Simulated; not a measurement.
Results of a calculation; reference values are marked as such.
Db4+, configuration [Xe] 4f14 5d10 5f14 6s1 6p6 6d1 7d1 (not the ground configuration).

Level of theory: scalar-relativistic Kohn-Sham, PBE, spin-polarised, spherical densities, point nucleus; open shells are filled with parallel spins first (spin-orbit coupling, left out, can overturn this in heavy ions) (a radial shooting solver on a logarithmic mesh with Libxc functionals).

Energy parts (eV):
total: -1075193.95
kinetic: 1366543.90
electron-nucleus: -2810764.53
Hartree: 385422.53
exchange-correlation: -16395.85

Orbitals (lengths in bohr, moments of r in powers of bohr):
orbital  occ.  eigenvalue (eV)      <r>
1s up       1        -162429.3  0.01100
1s down     1        -162429.1  0.01100
2s up       1        -32098.77  0.04617
2s down     1        -32098.66  0.04617
2p up       3        -25050.51  0.04521
2p down     3        -25050.41  0.04521
3s up       1        -8471.642   0.1199
3s down     1        -8471.570   0.1199
3p up       3        -6574.045   0.1279
3p down     3        -6573.973   0.1279
3d up       5        -5283.693   0.1173
3d down     5        -5283.608   0.1173
4s up       1        -2360.421   0.2566
4s down     1        -2360.296   0.2566
4p up       3        -1745.800   0.2835
4p down     3        -1745.665   0.2835
4d up       5        -1253.971   0.2927
4d down     5        -1253.818   0.2927
4f up       7        -772.9988   0.2806
4f down     7        -772.8549   0.2806
5s up       1        -604.8588   0.5143
5s down     1        -604.6152   0.5143
5p up       3        -405.1357   0.5895
5p down     3        -404.8862   0.5893
5d up       5        -232.3708   0.6744
5d down     5        -231.9962   0.6736
6s up       1        -134.6830    1.094
6s down     0        -133.3999    1.093
6p up       3         -85.2588    1.355
6p down     3         -83.7925    1.355
5f up       7         -74.1592   0.8805
5f down     7         -73.3984   0.8763
6d up       1         -45.0457    1.844
6d down     0         -43.6962    1.852
7s up       0         -42.7542    2.410
7s down     0         -41.6992    2.403
7p up       0         -31.1268    3.055
7d up       1         -20.8988    4.045
6f up       0         -20.1900    3.406

The highest occupied level is 7d up at -20.899 eV. The configuration is held as typed, so some empty levels lie below it. Summed over all electrons, <r^2> = 59.70 bohr^2, which gives a Langevin (diamagnetic) susceptibility term of -47.3 x 10^-6 cm^3/mol. The density falls to 0.001 e/bohr^3 at r = 4.72 bohr. Spin moment in Bohr magnetons: 3.

Cost: the calculation behind this took 0.51 s of wall time on one thread (processor not recorded).
